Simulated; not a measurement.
`C[Si](F)(F)[GeH3]` + `C[NH][GeH2][F]` → `[F][GeH2][NH][GeH3]` + `C[Si](C)(F)F`  (redistribution)

Program: an electronic-structure code. Geometries: PBE0-D4/def2-TZVP. ΔE: electronic, gas phase. CCSD(T)/CBS adds triple-zeta CCSD(T) − MP2 to the extrapolated MP2 energy (def2 sets, frozen cores). DFT in def2-TZVPP. B3LYP here is the variant with VWN-RPA as its local correlation; programs differ in this. For Ge outer-core shells are correlated without core-valence functions, which leaves a few kJ/mol of doubt a bond. Scalar relativity is left out up to krypton. One conformer a species, not always the lowest.

Problem. Is it downhill or uphill in electronic energy at CCSD(T)/CBS, and by how much? (Best estimate.)

Solution. The calculation gave: Downhill: ΔE = -99.5 kJ/mol.

Problem. What do these levels give: PBE-D4, B3LYP-D4, PBE, PBE0, SCS-MP2/def2-TZVPP, MP2/CBS(def2)? (An estimate is asked.)

Solution. The program gave: PBE-D4 -78.4, B3LYP-D4 -90.3, PBE -77.7, PBE0 -86.1, SCS-MP2/def2-TZVPP -108.2, MP2/CBS(def2) -107.4 kJ/mol.

Largest T1 diagnostic among the species: 0.012.

From PBE to PBE0 (25 % exact exchange), in def2-TZVPP and without D4, ΔE moves by −8.4 kJ/mol.

Wall-clock times of runs on species here: PBE0-D4/def2-TZVP vibrational analysis (3 runs), 46 s to 2 min each. They ran on 2 to 4 threads of various AMD EPYC and Arm Neoverse processors, plus one NVIDIA H100 GPU for one of the runs. Shared hosts and GPUs; development build.
